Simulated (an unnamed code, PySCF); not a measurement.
Gas-phase reaction (SMILES): C[SiH](Cl)O[SiH3] + O (H2O) + 2 [SiH4] (SiH4) → C[SiH3] [methylsilane] + 2 O[SiH3] + [SiH3]Cl [chlorosilane]; bond separation energy.

Structures are relaxed separately at B3LYP-D3(BJ)/def2-TZVP in the unnamed code, one conformer each, not searched for the lowest. Valence correlation only, unless marked. Spin-orbit coupling is left out. No relativistic terms. CBS(X,Y): correlation extrapolated as X^-3; Hartree-Fock from the larger set. The bracket is a focal-point correction in the basis named. Thermal terms are rigid-rotor harmonic-oscillator values from B3LYP-D3(BJ) frequencies (unnamed code or PySCF) at 298.15 K and 1 atm. 1 Eh = 627.5095 kcal/mol.

```
species            E, RI-MP2/CBS(cc-pV(T+d)Z,cc-pV(Q+d)Z)+[CCSD(T)-MP2]/cc-pV(T+d)Z (unnamed code) (Eh)  E, B3LYP-D3(BJ)/def2-TZVPD (unnamed code + dftd3) (Eh)  H - E (Eh)
-----------------  ------------------------------------------------------------------------------  ------------------------------------------------  ----------
C[SiH](Cl)O[SiH3]                                                                     -1155.52315                                       -1157.04896     0.08728
C[SiH3]                                                                                -330.73641                                        -331.26788     0.06602
O (H2O)                                                                                 -76.37659                                         -76.46738     0.02495
O[SiH3]                                                                                -366.68646                                        -367.23056     0.04319
[SiH3]Cl                                                                               -750.69114                                        -751.60414     0.03058
[SiH4] (SiH4)                                                                          -291.46100                                        -291.91976     0.03520
```

**Question.** Work out ΔE and ΔH at 298.15 K at the first level, then ΔH at the second.

**Answer.** 
1. ΔE = [(-330.73641) + 2×(-366.68646) + (-750.69114)] - [(-1155.52315) + (-76.37659) + 2×(-291.46100)] = 0.02127 Eh = 13.3 kcal/mol at RI-MP2/CBS(cc-pV(T+d)Z,cc-pV(Q+d)Z)+[CCSD(T)-MP2]/cc-pV(T+d)Z.
2. The terms H - E add up to 0.00035 Eh, so ΔH = (0.02127 + (0.00035))×627.5095 = 13.6 kcal/mol.
3. At B3LYP-D3(BJ)/def2-TZVPD the same steps give ΔE = 14.3 and ΔH = 14.5 kcal/mol, a shift of +0.9 from the first level.
4. These values are not checked against measurement here, since the tables used lack a sound gas-phase enthalpy of formation for at least one species.
